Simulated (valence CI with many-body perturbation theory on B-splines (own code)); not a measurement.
## Hyperfine factors and g values of Lr⁶⁴⁺

Method: relativistic CI+MBPT: three valence electrons over a frozen Dirac-Fock core [Kr], radial functions for each j: 7 s, 7 p, 8 d, 6 f, 4 g, 1 h, with the one-electron correlation potential Σ1, the two-electron term Σ2, the three-electron term Σ3, Breit, model QED; selected CI, second order for the rest, scaled by the run's own slope (own B-spline code, finite nucleus).

No measured spectrum was set against this ion. As an estimate, large intervals hold to a few tenths of a per cent, small ones and those within an open d or f shell to about a per cent. Excitations out of the core, of the other parity, are not computed and may begin above about 219 eV (a cautious bound); beyond it only levels of the ground parity were kept, without lifetimes.

A/g_I is the dipole constant over the nuclear g factor μ/I (μ in nuclear magnetons, uniformly magnetised nucleus), B/Q the quadrupole constant per barn. Both hold the static response of the core; the bare values leave it out. Large factors of s and p1/2 electrons are usually good to 5 to 10 %; those of open d and f shells near neutrality can be off by tens of per cent, and small factors of p3/2, d and f electrons come from cancelling terms and can be off by a factor of two or in sign, in half-filled shells by more. B is blank for J = 1/2, where it vanishes, and for nearly pure S terms. Energies count from the lowest level.

Levels are named by their leading jj configuration (3d3/2^4 stands for four electrons in 3d with j = 3/2), which in mixed levels can hold well under half, so a name can repeat and another be missing. Letters in brackets count levels of one name in rising energy.

```csv
Level,E (eV),g,A/g_I (MHz),A/g_I bare,B/Q (MHz/b),B/Q bare
(4d3/2^3) J=3/2,0.00,0.760,111000,109000,-85200,-82800
(4d3/2^2 4d5/2) J=5/2 [a],99.60,1.060,60400,60900,-46900,-45800
(4d3/2^2 4d5/2) J=3/2,102.92,1.148,47400,48600,-9630,-9270
(4d3/2^2 4d5/2) J=9/2,106.03,1.020,69800,70000,85900,82400
(4d3/2^2 4d5/2) J=7/2,106.44,1.027,67600,67900,36700,35200
(4d3/2^2 4d5/2) J=1/2,106.47,1.764,-58900,-52700,,
(4d3/2^2 4d5/2) J=5/2 [b],121.68,1.194,40000,41600,140000,135000
(4d3/2 4d5/2^2) J=7/2 [a],204.56,1.140,45600,46600,-19500,-19100
(4d3/2 4d5/2^2) J=9/2,208.03,1.126,50300,51300,16200,15100
(4d3/2 4d5/2^2) J=3/2 [a],210.62,1.089,58500,59300,-74500,-71900
(4d3/2 4d5/2^2) J=1/2,212.59,1.553,-32000,-27800,,
(4d3/2 4d5/2^2) J=5/2 [a],212.61,1.338,9240,11800,80200,77400
(4d3/2 4d5/2^2) J=11/2,213.85,1.080,57800,58400,159000,154000
(4d3/2 4d5/2^2) J=7/2 [b],218.99,1.071,60700,61300,33900,33100
(4d3/2 4d5/2^2) J=5/2 [b],219.39,1.066,63100,63700,-28300,-27300
(4d3/2 4d5/2^2) J=3/2 [b],232.04,0.842,103000,101000,108000,105000
(4d5/2^3) J=9/2,313.08,1.177,38800,40200,4440,4320
(4d5/2^3) J=3/2,321.08,1.174,39100,40400,1450,1370
(4d5/2^3) J=5/2,327.19,1.178,38900,40200,4100,3970
```

Run time: the calculation behind this took 28 s on one thread of Intel Xeon at 2.3 GHz. The host was shared with other jobs, which can slow a run.
